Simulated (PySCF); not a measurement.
B(H)(Cl)(OMe) (CH4BClO), SMILES COBCl. Atoms are numbered in the order given.

```xyz
8

B     -0.5125     0.0575     0.0000
H     -1.7044    -0.1387     0.0000
Cl     0.0863     1.7104     0.0000
O      0.3774    -0.9360     0.0000
C      0.0043    -2.2928     0.0000
H      0.4223    -2.7820    -0.8924
H      0.4223    -2.7820     0.8924
H     -1.0907    -2.4162     0.0000
```

Geometry: PBE0-D3(BJ)/def2-SVP. Other conformers were not sampled.

Computed with PySCF with r2SCAN/def2-TZVPD.

Mulliken values depend strongly on the basis, most of all with diffuse functions as here. ESP charges are fitted to the potential on shells at 1.4 to 2.0 van der Waals radii. Atomic charges (e):

```
atom  meta-Löwdin  Mulliken  ESP fit    IAO
----  -----------  --------  -------  -----
B1           0.19      0.55     0.34   0.22
H2          -0.01     -0.04    -0.08  -0.02
Cl3         -0.09     -0.32    -0.18  -0.09
O4          -0.33     -0.37    -0.24  -0.36
C5          -0.12     -0.40    -0.16  -0.20
H6           0.12      0.18     0.12   0.16
H7           0.12      0.18     0.12   0.16
H8           0.11      0.22     0.09   0.14
```
